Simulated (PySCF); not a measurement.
**TiBH5O3**

TiBH5O3 is a small molecule, neutral, singlet. The structure, one conformer, was relaxed in the gas phase by PBE0-D3(BJ)/def2-SVP. No frequency run checks that it is a minimum.

SMILES: [BH2][Ti]([OH])([OH])[OH]

```
atom   x (Å)   y (Å)   z (Å)
  O1  -1.626   0.941   0.732
 Ti2  -0.493  -0.286   0.126
  O3   0.482  -1.180   1.324
  O4  -1.003  -1.149  -1.343
  B5   1.315   0.870  -0.474
  H6  -1.696   1.508   1.505
  H7   1.041  -1.961   1.311
  H8  -1.714  -1.086  -1.985
  H9   2.108   0.414  -1.274
 H10   1.627   1.904   0.080
```

Shieldings: GIAO PBE0/pcSseg-2. Shifts are against computed references at the same level: H TMS (σ 31.24 ppm).

Task: Give the isotropic shieldings and shifts of the distinct atoms.

Result: 
```json
{"atoms": "O1", "bonded to": "1 Ti + 1 H", "σ (ppm)": "9.0", "δ (ppm)": "-"}
{"atoms": "Ti2", "bonded to": "1 B + 3 O", "σ (ppm)": "-577.7", "δ (ppm)": "-"}
{"atoms": "O3", "bonded to": "1 Ti + 1 H", "σ (ppm)": "-5.6", "δ (ppm)": "-"}
{"atoms": "O4", "bonded to": "1 Ti + 1 H", "σ (ppm)": "10.4", "δ (ppm)": "-"}
{"atoms": "B5", "bonded to": "1 Ti + 2 H", "σ (ppm)": "-43.7", "δ (ppm)": "-"}
{"atoms": "H6", "bonded to": "1 O", "σ (ppm)": "24.12", "δ (ppm)": "7.13"}
{"atoms": "H7", "bonded to": "1 O", "σ (ppm)": "23.78", "δ (ppm)": "7.46"}
{"atoms": "H8", "bonded to": "1 O", "σ (ppm)": "24.34", "δ (ppm)": "6.90"}
{"atoms": "H9", "bonded to": "1 B", "σ (ppm)": "19.89", "δ (ppm)": "11.36"}
{"atoms": "H10", "bonded to": "1 B", "σ (ppm)": "19.87", "δ (ppm)": "11.38"}
```

Values are those of this one static structure; atoms that internal rotation interchanges would show their mean in an NMR spectrum.

Task: By CAM-B3LYP/def2-SVPD (TDDFT singlets, Tamm-Dancoff triplets, ionisation by delta-SCF), where does absorption start, and what does vertical ionisation take?

Result: The lowest singlet lies at 2.88 eV (f 0.003), the strongest of the first 6 at 4.84 eV (f 0.008), the lowest triplet at 2.08 eV; vertical ionisation takes 8.95 eV.

Wall-clock times with 10 atoms in the input: PBE0/pcSseg-2 NMR shielding, 34 s; TDDFT CAM-B3LYP/def2-SVPD, 39 s. They ran on one thread of Intel Xeon 6975P-C. Each time covers all that its run computed. The hosts were shared with other jobs, which can slow a run.
